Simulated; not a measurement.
```yaml
crystal:
  periodic: [false, false, false]
  atoms:
    - {symbol: C, position_ang: [-0.138896, 1.437138, -0.481119]}
    - {symbol: O, position_ang: [0.323712, 0.231065, -1.042929]}
    - {symbol: Ga, position_ang: [0.338568, -1.301459, -0.156876]}
    - {symbol: O, position_ang: [-0.293966, -1.141501, 1.506020]}
    - {symbol: H, position_ang: [0.667879, 2.178260, -0.484709]}
    - {symbol: H, position_ang: [-0.494188, 1.322603, 0.548859]}
    - {symbol: H, position_ang: [-0.962515, 1.831807, -1.086043]}
    - {symbol: H, position_ang: [0.858280, -2.601175, -0.813537]}
    - {symbol: H, position_ang: [-0.298864, -1.956727, 2.010334]}
basis:
  gaussian: {orbitals: ANO-RCC-VTZP}
magnetization: {spin_polarized: true, initial_magnetization: 1}
hamiltonian: {xc: {name: revPBE}, pseudopotentials: {relativity: scalar}}
accuracy: high
```

```sh
$ dft run in.yaml --threads 2 --pin off --events-out ev --progress --plain --max-ram 32768MiB --backend cpu
```

It prints (some lines left out):

```
Error: a molecule whose nuclei and cores have a total charge of 58 cannot have a net charge of 0 together with 1 unpaired electrons
```

Question: What is wrong with this run?

Answer: The number of unpaired electrons doesn't fit the electron count. The program refused the input.
